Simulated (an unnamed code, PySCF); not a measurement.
This PySCF input computes a CAM-B3LYP/def2-TZVPD energy:

```python
from pyscf import gto, scf, dft

mol = gto.M(
    atom='''
    C    -1.83513394   -0.27266269   -0.07148637
    C    -0.50767398   -0.24131229   -0.09446423
    C     0.77801518   -0.41262500   -0.20752340
    F     1.58085921    0.68112272    0.26249959
    H    -2.44293939    0.09261690   -0.90007429
    H    -2.39603706   -0.66312145    0.77842201
    ''',
    basis='def2-tzvpd',
    charge=-1,
    spin=0,
    verbose=4,
)

mf = dft.RKS(mol, xc='camb3lyp').density_fit(auxbasis='def2-universal-jkfit')
mf.grids.level = 3
mf.conv_tol = 1e-9
mf.max_cycle = 100
mf.max_memory = 1500
mf.kernel()
if not mf.converged:
    mf = mf.newton()
    mf.kernel(mf.make_rdm1())
mf.analyze()
```

Question: Write an input for the same energy in the unnamed code and say what it gives.

Answer: 
Unnamed-code input:
```yaml
crystal:
  periodic: [false, false, false]
  atoms:
    - {symbol: C, position_ang: [-1.83513394, -0.27266269, -0.07148637]}
    - {symbol: C, position_ang: [-0.50767398, -0.24131229, -0.09446423]}
    - {symbol: C, position_ang: [0.77801518, -0.41262500, -0.20752340]}
    - {symbol: F, position_ang: [1.58085921, 0.68112272, 0.26249959]}
    - {symbol: H, position_ang: [-2.44293939, 0.09261690, -0.90007429]}
    - {symbol: H, position_ang: [-2.39603706, -0.66312145, 0.77842201]}
basis:
  gaussian:
    orbitals: def2-TZVPD
hamiltonian:
  xc: {name: CAM-B3LYP}
total_charge: -1
output: {forces: true}
```
It gives -215.26866 Eh, and PySCF -215.26870 Eh, a difference of 0.04 mEh, from the treatment of integrals and grids.

It need not be the lowest isomer of its formula. Whether it binds its extra electron was not tested at this geometry.
